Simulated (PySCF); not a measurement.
An unknown gives this computed stick spectrum. Computed with PySCF, TDDFT wB97X-D/def2-SVPD, vertical, gas phase, core orbitals frozen in the response. Geometries: PBE0-D3(BJ)/def2-SVP, one conformer each. Atoms past krypton carry core potentials; spin–orbit coupling is left out.

| state | E (eV) | f |
| --- | --- | --- |
| S1 | 8.10 | 0.019 |
| S2 | 8.29 | 0.0045 |
| S3 | 8.71 | 0.054 |
| S4 | 8.73 | 0.087 |
| S5 | 8.82 | 0.0092 |
| S6 | 9.02 | 0.071 |
| S7 | 9.17 | 0.159 |
| S8 | 9.30 | 0.066 |
| S9 | 9.40 | 0.074 |
| S10 | 9.51 | 0.017 |

**Question.** Which structure fits?
A. SiH2MeEt (`[SiH2](C)CC`)
B. SnH2MeEt (`[SnH2]([CH3])[CH2]C`)
C. Sn(iPr)H3 (`[SnH3][CH](C)C`)

**Answer.** A. Its S1, at 8.10 eV, is the highest among the candidates; the nearest of the others has S1 at 7.22 eV. S1 is HOMO→LUMO (68%), HOMO→LUMO+1 (24%). Löwdin shares by element: HOMO carbon 54%, silicon 21% (atoms not listed hold the other 25%); LUMO silicon 34%, carbon 24% or more, hydrogen 6% or more (atoms not listed hold the other 36%). At the same level the other candidates give, for their lowest levels:
- `[H][Sn]([H])([H])[CH](C)C`: 6.95 eV (f 0.004); 7.45 eV (f 0.014); 7.56 eV (f 0.041); 7.56 eV (f 0.473); 8.09 eV (f 0.022); T1 6.30 eV; HOMO -9.25, LUMO 1.65 eV
- `[H][Sn]([H])([CH3])[CH2]C`: 7.22 eV (f 0.026); 7.39 eV (f 0.021); 7.80 eV (f 0.094); 7.93 eV (f 0.251); 8.02 eV (f 0.111); T1 6.72 eV; HOMO -9.38, LUMO 1.82 eV
Triplets come from the Tamm–Dancoff approximation.

Without π bonds the low states are Rydberg-like; a valence basis with one diffuse set may place them up to an eV too high.

Time and hardware: 3 timed runs behind this (TDDFT wB97X-D/def2-SVPD; inputs of 14 atoms) needed 1.7 to 3.9 min of wall time each, on one thread of various AMD EPYC, Arm Neoverse and Intel Xeon processors. The hosts were shared with other jobs, which can slow a run.
